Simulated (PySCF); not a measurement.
**Electric properties by functional and basis**

C4H9FGe.
Numbering: `[CH2:1]=[CH:2][C@H:3]([GeH3:4])[CH2:5][F:6]` (hydrogens: H7, H8 on C1; H9 on C2; H10 on C3; H11, H12, H13 on Ge4; H14, H15 on C5)

PySCF, dipoles from the SCF density, polarisabilities from static response with core orbitals frozen. One conformer (not necessarily the lowest) at the PBE0-D3(BJ)/def2-SVP geometry, without solvent, vibrations or thermal averaging. The LDA/def2-SVPD calculation is non-relativistic and has no spin–orbit coupling, an omission that weighs most on germanium.

Q: Compare the levels for these properties.

A: 

| level | μ (D) | α (au) | anisotropy (au) |
| --- | --- | --- | --- |
| LDA/def2-SVPD | 1.540 | 89.04 | 28.85 |
| PBE/def2-SVPD | 1.524 | 87.43 | 28.61 |
| B3LYP/def2-SVPD | 1.641 | 84.97 | 27.39 |
| PBE0/def2-SVPD | 1.619 | 84.11 | 27.03 |
| BHandHLYP/def2-SVPD | 1.739 | 81.95 | 26.18 |
| CAM-B3LYP/def2-SVPD | 1.681 | 83.47 | 26.10 |
| wB97X-D/def2-SVPD | 1.630 | 83.40 | 25.97 |
| LC-wPBE/def2-SVPD | 1.669 | 81.20 | 24.94 |
| HF/def2-SVPD | 1.838 | 79.18 | 25.46 |
| PBE0/6-31G* | 1.575 | 69.60 | 26.56 |
| PBE0/def2-SVP | 1.566 | 73.28 | 26.28 |
| PBE0/aug-cc-pVDZ | 1.569 | 85.98 | 27.72 |
| PBE0/def2-TZVP | 1.551 | 81.63 | 27.75 |

The anisotropy is √(½[(α1 − α2)² + (α2 − α3)² + (α3 − α1)²]). The dipole runs from 1.52 D (PBE/def2-SVPD) to 1.84 D (HF/def2-SVPD). No reference polarisability is at hand; against PBE0 in the largest diffuse basis at hand (aug-cc-pVDZ) the other PBE0 rows deviate by 6-31G* -19%, def2-SVP -15%, def2-SVPD -2%, def2-TZVP -5%. In one basis (def2-SVPD) the functionals order the polarisability from HF (lowest) to LDA (highest), a spread of 12%. With PBE0 the polarisability is 74.84 au without diffuse functions (mean of 6-31G*, def2-SVP and def2-TZVP) and 85.04 au with them (mean of def2-SVPD and aug-cc-pVDZ).

Cost: 13 timed runs behind this (inputs of 15 atoms) took 13 s to 2.1 min of wall time each (median 63 s), on one thread of Intel Xeon Platinum 8488C (where recorded). For example: TDDFT PBE0/6-31G*, 13 s; TDDFT HF/def2-SVPD, 25 s; TDDFT CAM-B3LYP/def2-SVPD, 62 s; TDDFT B3LYP/def2-SVPD, 68 s; TDDFT LDA/def2-SVPD, 77 s; TDDFT PBE/def2-SVPD, 2.1 min. This isn't a like-for-like benchmark. Some hosts were shared with other jobs, which can slow a run.
